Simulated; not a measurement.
Reactions of C₂H₈BIn (`C[B](C)[InH2]`).

Program: an electronic-structure code. Geometries: PBE0-D4/def2-TZVP. ΔE: electronic, gas phase. CCSD(T)/CBS adds triple-zeta CCSD(T) − MP2 to the extrapolated MP2 energy (def2 sets, frozen cores). This one scheme is used for every species. DFT in def2-TZVPP. B3LYP here is the variant with VWN-RPA as its local correlation; programs differ in this. Triplets are unrestricted, without spin–orbit coupling. Elements past krypton have def2 core potentials. For Ge, In outer-core shells are correlated without core-valence functions, which leaves a few kJ/mol of doubt a bond. Scalar relativity is left out up to krypton. One conformer a species, not always the lowest.

```json
{"reaction": "`C[B](C)[InH2]` + H–F → `CB(C)F` + `[InH3]`", "B2PLYP (kJ/mol)": "-179", "B3LYP-D4 (kJ/mol)": "-176"}
{"reaction": "`C[B](C)[InH2]` + `CNC` → `C[N](C)[InH2]` + `CBC`", "B2PLYP (kJ/mol)": "-41", "B3LYP-D4 (kJ/mol)": "-37"}
{"reaction": "`C[B](C)[InH2]` + `C=C` → `C=C[B](C)[InH2]` + CH₄", "B2PLYP (kJ/mol)": "-26", "B3LYP-D4 (kJ/mol)": "-28"}
{"reaction": "`C[B](C)[InH2]` + H₂ → `C[BH][InH2]` + CH₄", "B2PLYP (kJ/mol)": "-25", "B3LYP-D4 (kJ/mol)": "-21"}
{"reaction": "`C[B](C)[InH2]` → `C[BH][InH2]` + `[CH2]` (triplet)", "B2PLYP (kJ/mol)": "474", "B3LYP-D4 (kJ/mol)": "478"}
{"reaction": "`C[B](C)[InH2]` + `NC#CCO` → `NC#C[CH2][InH2]` + `CB(C)O`", "B2PLYP (kJ/mol)": "-241", "B3LYP-D4 (kJ/mol)": "-235"}
{"reaction": "`C[B](C)[InH2]` + `[SiH3]CC(Cl)Cl` → `CB(C)C[SiH3]` + `Cl[CH](Cl)[InH2]`", "B2PLYP (kJ/mol)": "-54", "B3LYP-D4 (kJ/mol)": "-54"}
{"reaction": "`C[B](C)[InH2]` + `C=C([SiH3])[SiH2]C` → `C[SiH2]B(C)C` + `C=[C]([SiH3])[InH2]`", "B2PLYP (kJ/mol)": "21", "B3LYP-D4 (kJ/mol)": "23"}
{"reaction": "`C[B](C)[InH2]` + `C=C(N)[SiH3]` → `C=[C]([SiH3])[InH2]` + `CB(C)N`", "B2PLYP (kJ/mol)": "-190", "B3LYP-D4 (kJ/mol)": "-183"}
{"reaction": "`C[B](C)[InH2]` + `C[NH][GeH3]` → `C[N]([GeH3])[InH2]` + `CBC`", "B2PLYP (kJ/mol)": "-50", "B3LYP-D4 (kJ/mol)": "-46"}
```

Task: Give the CCSD(T)/CBS values in the same order. (Best estimate.)

Result: Computed: -160, -41, -27, -18, 485, -247, -55, 20, -194, -54 kJ/mol.

Largest T1 diagnostic: 0.017, for `C[N](C)[InH2]`.

Wall-clock times of runs on species here (2 to 16 atoms): PBE0-D4/def2-TZVPP single point (26 runs), 0.05 to 4.6 s each on 2 to 4 threads, plus one NVIDIA H100 GPU for one of the runs; PBE0-D4/def2-TZVP vibrational analysis (24 runs), 0.15 s to 4.9 min each on 2 to 4 threads, plus one NVIDIA H100 GPU for one of the runs. They ran on various AMD EPYC, Arm Neoverse and Intel Xeon processors (where recorded). Some hosts and some GPUs were shared with other jobs. The program was a development build.
